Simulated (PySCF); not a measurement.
## Steps of a relaxation of ThO2(CO)4

ThO2(CO)4 (singlet). PySCF 2.14.0, RKS PBE0, Th Stuttgart RSC 1997 with ECP60, O def2-SVP, C def2-SVP; non-relativistic Hamiltonian with scalar-relativistic core potentials where named; density fitting; no spin-orbit coupling. Origin of the start: displaced along the imaginary mode. Columns: position (Å) and force (eV/Å). Energies are counted from the last step; some of the 43 steps are shown. Forces carry noise of the integration grid, about 0.01 to 0.03 eV/Å.

Run from Python with OMP_NUM_THREADS=4. Where DIIS fails, smearing, a level shift and second-order steps follow.
It took 21 min on 4 threads of Arm Neoverse N1, with other jobs on the host, from the converged density of the start.

```xyz
11
step 0  E = 0.222 eV
Th    0.0131   -0.0252    0.0000     0.00    0.02    0.00
O    -0.1152    0.2219    1.9166    -0.03    0.01   -0.61
O    -0.1152    0.2219   -1.9166    -0.03    0.01    0.61
C     2.9255   -0.0273    0.0000     0.09    0.01    0.00
O     4.0506    0.0026    0.0000    -0.08    0.00    0.00
C     0.0142    2.9072    0.0000     0.03   -0.06    0.00
O    -0.0013    4.0320    0.0000    -0.01    0.02    0.00
C    -2.9130   -0.0273    0.0000    -0.04   -0.03    0.00
O    -4.0378    0.0026    0.0000     0.07    0.01    0.00
C     0.0142   -2.9312    0.0000     0.00   -0.02    0.00
O    -0.0013   -4.0564    0.0000     0.01    0.02    0.00
```

```xyz
11
step 14  E = 0.007 eV
Th   -0.0351   -0.0103    0.0000     0.04   -0.01    0.00
O    -0.6755    0.6685    1.6825    -0.02    0.02    0.06
O    -0.6755    0.6685   -1.6825    -0.02    0.02   -0.06
C     2.9638    0.1659    0.0000     0.05   -0.01    0.00
O     4.0862    0.2422    0.0000    -0.04    0.02    0.00
C     0.6464    2.7554    0.0000    -0.01    0.02    0.00
O     0.4937    3.8712    0.0000     0.01   -0.01    0.00
C    -2.8336   -0.5450    0.0000     0.45   -0.09    0.00
O    -3.9353   -0.3297    0.0000    -0.45    0.08    0.00
C    -0.1190   -3.0207    0.0000     0.00   -0.11    0.00
O    -0.0825   -4.1456    0.0000    -0.02    0.09    0.00
```

```xyz
11
step 28  E = -0.001 eV
Th    0.0697   -0.0458    0.0000    -0.01    0.02    0.00
O    -0.5920    0.6182    1.6832     0.00   -0.01   -0.02
O    -0.5920    0.6182   -1.6832     0.00   -0.01    0.02
C     3.0585    0.3157    0.0000     0.05    0.01    0.00
O     4.1637    0.5255    0.0000    -0.04    0.00    0.00
C     0.6573    2.7420    0.0000     0.00   -0.01    0.00
O     0.4858    3.8550    0.0000     0.00    0.00    0.00
C    -2.7143   -0.6533    0.0000    -0.09    0.02    0.00
O    -3.8295   -0.4923    0.0000     0.09   -0.01    0.00
C    -0.3213   -3.0313    0.0000     0.02    0.06    0.00
O    -0.5524   -4.1314    0.0000    -0.02   -0.06    0.00
```

**Question.** Where does the relaxation end?

**Answer.** It converges at step 42 in Cs, nearly C2v:
```xyz
11
step 42  E = 0
Th    0.1254   -0.0998    0.0000
O    -0.5439    0.5648    1.6797
O    -0.5439    0.5648   -1.6797
C     3.0975    0.3795    0.0000
O     4.1842    0.6687    0.0000
C     0.6362    2.6979    0.0000
O     0.4113    3.8015    0.0000
C    -2.6696   -0.6315    0.0000
O    -3.7767   -0.4242    0.0000
C    -0.3819   -3.0620    0.0000
O    -0.7049   -4.1391    0.0000
```

**Question.** How did the contacts change?

**Answer.** 
```
     contact  start (Å)  end (Å)
  Th1–O2 (O)      1.937    1.926
  Th1–O3 (O)      1.937    1.926
 Th1–C4 (CO)      2.912    3.010
 Th1–C6 (CO)      2.932    2.844
 Th1–C8 (CO)      2.926    2.845
Th1–C10 (CO)      2.906    3.005
```


No frequency check is given that shows the relaxed geometry to be a minimum, and it was reached by following one of several unstable modes of a saddle point.
